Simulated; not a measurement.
Ideal-gas functions of BGaH₄OS₂ (`OBS[S][GaH2]`) at 298.15 K and 1 bar, from a frequency run at PBE0-D4/def2-TZVP.

Molar mass 164.7 g/mol, point group C1 (symmetry number 1), electronic degeneracy 1, moments of inertia 170.276, 344.134, 371.833 u Å². Harmonic wavenumbers (cm⁻¹, unscaled): 84, 156, 193, 248, 334, 342, 442, 472, 515, 586, 657, 715, 752, 869, 996, 1201, 1395, 2013, 2030, 2669, 3537.

Use S(trans) = R[1.5 ln M + 2.5 ln T − 1.1517]; rotational temperatures θ = 24.2544 K / I; S(rot) = R[ln(√π/σ · √(T³/θAθBθC)) + 1.5]; for each mode x = 1.438777 ν̃/T, S = R[x/(eˣ − 1) − ln(1 − e⁻ˣ)] and H = RT x/(eˣ − 1); 1 cm⁻¹ = 0.0119627 kJ/mol; R = 8.31446 J/(mol·K).

By hand: the entropy, in J/(mol·K).

Translation 172.5. Rotation: θ = 0.1424, 0.0705, 0.0652 K, giving 118.8. Vibration, mode by mode: 15.88, 10.87, 9.20, 7.30, 5.19, 5.03, 3.43, 3.06, 2.60, 1.98, 1.51, 1.21, 1.05, 0.66, 0.40, 0.17, 0.08, 0.01, 0.00, 0.00, 0.00, in all 69.6. Electronic 0.0. Sum 360.9 J/(mol·K).

By hand: H − E and G − E in kJ/mol, counted from the electronic energy.

Zero-point energy ½ × 20206 × 0.0119627 = 120.9; thermal vibration 12.0; translation, rotation and pV give 4 RT = 9.9. H − E = 142.8 kJ/mol, and G − E = 142.8 − 298.15 × 360.9/1000 = 35.2 kJ/mol.

Vibration gives 19 % of the entropy, 15.9 J/(mol·K) of it from the mode under 150 cm⁻¹: soft modes count most, and the harmonic formula is weakest for them. The sum counts one conformer and one mirror image; others add a mixing term.

Wall-clock times of runs on this molecule (9 atoms): PBE0-D4/def2-TZVP relaxation, 46 s; PBE0-D4/def2-TZVP vibrational analysis, 2.4 min. They ran on 4 threads of AMD EPYC 7B13. The hosts were shared with other jobs. The program was a development build.
